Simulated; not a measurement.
input.yaml

```yaml
crystal:
  periodic: [false, false, false]
  atoms:
    - { symbol: B, position_ang: [-0.0653, -0.9752, 0.3908] }
    - { symbol: "N", position_ang: [1.7211, -0.7903, 0.2441] }
    - { symbol: "N", position_ang: [-0.2821, 0.2524, -0.0951] }
    - { symbol: C, position_ang: [-1.3583, 1.1415, -0.3978] }
    - { symbol: H, position_ang: [1.0575, 0.3057, -0.1709] }
    - { symbol: H, position_ang: [-0.5773, -1.9316, 0.793] }
    - { symbol: H, position_ang: [2.2476, -0.7842, 1.108] }
    - { symbol: H, position_ang: [2.1816, -1.3954, -0.4254] }
    - { symbol: H, position_ang: [-2.3368, 0.6761, -0.2407] }
    - { symbol: H, position_ang: [-1.2925, 1.4671, -1.441] }
    - { symbol: H, position_ang: [-1.2954, 2.0339, 0.2352] }
basis:
  gaussian: { orbitals: "6-31G*" }
hamiltonian:
  xc: pbe
relax:
  f_tol: 0.15
  max_steps: 25
  restrain:
    - { distance: [4, 1], at: 1.02, k: 30.0 }
    - { distance: [0, 1], at: 2.85, k: 30.0 }
    - { distance: [4, 2], at: 2.32, k: 30.0 }
output:
  orbitals: {}
```

Run as:

```bash
$ dft run input.yaml --threads 2 --pin off --max-ram 3072MiB --backend cpu --events-out ev --progress --plain --runs-dir out
```

Hardware: 2 threads of Intel(R) Xeon(R) Platinum 8488C (Sapphire Rapids), with other jobs on the host.

Question: Roughly how long does this run take, and how much memory?

Answer: 8.2 s, with a peak of 0.15 GiB, for 9 ionic steps.
